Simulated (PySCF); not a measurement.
A series of derivatives of C=C(C)[SiH2]CF

Parent skeleton `[CH2:1]=[C:2]([CH3:3])[SiH2:4][CH2:5][F:6]`; one hydrogen on atom 5 is replaced by X. Hydrogens on one atom are averaged.

[PySCF: GFN2-xTB geometry; GIAO PBE0/pcSseg-1 shieldings; a single conformation; non-relativistic; averaged over atoms made equivalent by symmetry, fast rotation or ring inversion; no solvent]

δ = σ(ref) − σ, references computed at the same level: 13C (σref 186.93), 29Si (σref 349.16), 1H (σref 31.72) vs TMS; CFCl3 for 19F (σref 170.95).

Parent (X = H): C1 136.0, C2 151.7, C3 28.1, Si4 -44.3, C5 81.1, F6 -299.9, H(C1) 5.91, H(C3) 2.17, H(Si4) 4.35 ppm. Effects are Δδ = δ(X) − δ(H), positive for deshielding.

Known members:
```json
{"X": "C2H5", "C1": "+1.1", "C2": "-1.3", "C3": "-0.1", "Si4": "+4.5", "C5": "+12.7", "F6": "+43.4", "H(C1)": "+0.02", "H(C3)": "-0.03", "H(Si4)": "+0.02"}
{"X": "CHCl2", "C1": "+5.7", "C2": "-5.9", "C3": "+0.8", "Si4": "+4.7", "C5": "+15.8", "F6": "+73.0", "H(C1)": "+0.30", "H(C3)": "-0.01", "H(Si4)": "+0.21"}
{"X": "CH2OH", "C1": "+0.9", "C2": "-1.5", "C3": "+0.0", "Si4": "-1.1", "C5": "+17.0", "F6": "+40.0", "H(C1)": "+0.04", "H(C3)": "+0.01", "H(Si4)": "-0.13"}
```

Four more derivatives gave (Δδ, ppm):
```json
{"compound": "1", "C1": "+3.9", "C2": "-8.0", "C3": "-0.3", "Si4": "+0.0", "C5": "+7.7", "F6": "+39.8", "H(C1)": "+0.39", "H(C3)": "-0.21", "H(Si4)": "+0.16"}
{"compound": "2", "C1": "+1.9", "C2": "-2.8", "C3": "+0.3", "Si4": "+3.0", "C5": "+9.6", "F6": "+86.2", "H(C1)": "+0.09", "H(C3)": "-0.01", "H(Si4)": "+0.11"}
{"compound": "3", "C1": "+3.1", "C2": "-2.9", "C3": "+0.7", "Si4": "+9.0", "C5": "+18.8", "F6": "+49.5", "H(C1)": "+0.07", "H(C3)": "+0.04", "H(Si4)": "+0.08"}
{"compound": "4", "C1": "+1.2", "C2": "-5.8", "C3": "+0.0", "Si4": "-2.1", "C5": "+7.2", "F6": "+57.5", "H(C1)": "+0.18", "H(C3)": "-0.13", "H(Si4)": "+0.13"}
```

Their substituents are CH2Cl, CH2SiH3, COCH3, COOCH3. Which is which?

Results:

1: X = COOCH3 (C=C(C)[SiH2][C@@H](F)C(=O)OC); 2: X = CH2SiH3 (C=C(C)[SiH2][C@@H](F)C[SiH3]); 3: X = COCH3 (C=C(C)[SiH2][C@H](F)C(C)=O); 4: X = CH2Cl (C=C(C)[SiH2][C@@H](F)CCl).

Unscaled 19F shifts against computed CFCl3 carry errors that often reach 10 to 50 ppm.

Cost: 8 timed runs behind this (PBE0/pcSseg-1 NMR shielding; inputs of 15 to 21 atoms) needed 18 to 97 s of wall time each (median 54 s), on one thread of various Arm Neoverse and Intel Xeon processors. The hosts were shared, so the times are rough.
